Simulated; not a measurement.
Hs, 108 electrons, occupied as [Rn] 5f14 6d6 7s2 (the NIST ground configuration).

Calculated with a radial shooting solver on a logarithmic mesh with Libxc functionals: scalar-relativistic Kohn-Sham, r2SCAN, spin-polarised, spherical densities, finite nucleus; open shells are filled with parallel spins first (spin-orbit coupling, left out, can overturn this in heavy ions); meta-GGA in the generalised Kohn-Sham scheme; Fermi nuclear charge, rms radius 5.97 fm (estimated from 0.836 A^(1/3) + 0.57 fm).

Energy parts (eV):
| part | energy |
|---|---|
| total | -1157317.13 |
| kinetic | 1486517.70 |
| electron-nucleus | -3043919.18 |
| Hartree | 417395.67 |
| exchange-correlation | -17311.33 |

Orbitals (lengths in bohr, moments of r in powers of bohr; r(max) is where P^2 peaks):
1s up: occ. 1; eigenvalue (eV) -174301.0; r(max) 0.005801
1s down: occ. 1; eigenvalue (eV) -174301.0; r(max) 0.005801
2s up: occ. 1; eigenvalue (eV) -34895.60; r(max) 0.03681
2s down: occ. 1; eigenvalue (eV) -34895.44; r(max) 0.03681
2p up: occ. 3; eigenvalue (eV) -26883.03; r(max) 0.03346
2p down: occ. 3; eigenvalue (eV) -26882.89; r(max) 0.03346
3s up: occ. 1; eigenvalue (eV) -9269.578; r(max) 0.1059
3s down: occ. 1; eigenvalue (eV) -9269.562; r(max) 0.1059
3p up: occ. 3; eigenvalue (eV) -7114.334; r(max) 0.1132
3p down: occ. 3; eigenvalue (eV) -7114.313; r(max) 0.1132
3d up: occ. 5; eigenvalue (eV) -5697.782; r(max) 0.09364
3d down: occ. 5; eigenvalue (eV) -5697.697; r(max) 0.09364
4s up: occ. 1; eigenvalue (eV) -2596.237; r(max) 0.2348
4s down: occ. 1; eigenvalue (eV) -2596.143; r(max) 0.2348
4p up: occ. 3; eigenvalue (eV) -1896.255; r(max) 0.2595
4p down: occ. 3; eigenvalue (eV) -1896.192; r(max) 0.2595
4d up: occ. 5; eigenvalue (eV) -1354.179; r(max) 0.2621
4d down: occ. 5; eigenvalue (eV) -1354.088; r(max) 0.2621
4f up: occ. 7; eigenvalue (eV) -836.2320; r(max) 0.2222
4f down: occ. 7; eigenvalue (eV) -836.1345; r(max) 0.2223
5s up: occ. 1; eigenvalue (eV) -644.3740; r(max) 0.4718
5s down: occ. 1; eigenvalue (eV) -644.0664; r(max) 0.4718
5p up: occ. 3; eigenvalue (eV) -415.9753; r(max) 0.5351
5p down: occ. 3; eigenvalue (eV) -415.7318; r(max) 0.5352
5d up: occ. 5; eigenvalue (eV) -222.1138; r(max) 0.5902
5d down: occ. 5; eigenvalue (eV) -221.9203; r(max) 0.5903
5f up: occ. 7; eigenvalue (eV) -43.7245; r(max) 0.6686
5f down: occ. 7; eigenvalue (eV) -43.2723; r(max) 0.6683
6s up: occ. 1; eigenvalue (eV) -106.5779; r(max) 0.9568
6s down: occ. 1; eigenvalue (eV) -105.6148; r(max) 0.9541
6p up: occ. 3; eigenvalue (eV) -49.2068; r(max) 1.165
6p down: occ. 3; eigenvalue (eV) -46.9381; r(max) 1.156
6d up: occ. 5; eigenvalue (eV) -6.4087; r(max) 1.593
6d down: occ. 1; eigenvalue (eV) -3.5327; r(max) 1.584
7s up: occ. 1; eigenvalue (eV) -8.8069; r(max) 2.323
7s down: occ. 1; eigenvalue (eV) -6.7342; r(max) 2.437

The highest occupied level is 6d down at -3.533 eV. Spin moment in Bohr magnetons: 4. For comparison, the ionisation energy in NIST's Atomic Spectra Database is 7.6 eV (semi-empirical). In exact Kohn-Sham theory the highest level is minus the ionisation energy, but local and semilocal functionals leave it too shallow, through self-interaction and a potential that decays too fast; potentials with the right tail come closer.

Timing: the run behind this needed 0.43 s of wall time on one thread (processor not recorded).
